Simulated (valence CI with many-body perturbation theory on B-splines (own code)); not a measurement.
Fm⁶⁸⁺ in brief

Method: configuration interaction combined with many-body perturbation theory (CI+MBPT): four valence electrons over a frozen Dirac-Fock core [Ar] 3d10, a basis of 11 s, 11 p, 10 d, 8 f, 5 g, 2 h functions for each j, with the one-electron correlation potential Σ1, the two-electron term Σ2, the three-electron term Σ3, Breit, model QED; selected CI, second order for the rest, scaled by the run's own slope (own B-spline code, finite nucleus).

The last digits are not significant, and no measured levels were compared; by estimate large intervals hold to a few tenths of a per cent, small ones and those within an open d or f shell to about a per cent. Among the levels kept, up to 610 cm⁻¹ of a level comes from second order outside the variational space, and about a tenth of that is noise between levels of different J, which matters for small intervals.

Levels are named by their leading jj configuration (3d3/2^4 stands for four electrons in 3d with j = 3/2), which in mixed levels can hold well under half, so a name can repeat and another be missing.

Rates and lifetimes use the calculated energies. Strong lines usually hold to 10 to 20 %, long lifetimes can be off by a factor of two.

Problem. What is the ground level?

Solution. (4s^2 4p1/2^2) J=0, composition 68 % 4s²4p² ³P + 32 % 4s²4p² ¹S.

Problem. What is the ionisation energy?

Solution. 5420.3 eV; NIST lists 5420 ± 50 eV (theoretical).

Problem. How well does LS coupling describe the low levels?

Solution. Among the lowest 20 levels the leading LS term, summed over configurations, holds 54 % on average. For single configurations the figures are 53 % in LS and 99 % in jj coupling. Terms mix most in the J = 2 level at 8317.0 × 10³ cm⁻¹, where the leading one holds 26 %.

Problem. Where does the other parity begin?

Solution. At (4s 4p1/2^2 4p3/2) J=2, 5326.9 × 10³ cm⁻¹.

Problem. Name the longest-lived excited levels whose lifetime is computed, and their main decay.

Solution. (4s^2 4p1/2 4p3/2) J=2 at 3986.6 × 10³ cm⁻¹ lives 10.4 ns, mostly by E2 to (4s^2 4p1/2^2) J=0; (4s^2 4p1/2 4p3/2) J=1 at 3935.9 × 10³ cm⁻¹ lives 1.48 ns, mostly by M1 to (4s^2 4p1/2^2) J=0.

Cost: the run behind this took 2.6 min on one thread of Arm Neoverse V1. The host was shared, so the time is rough.
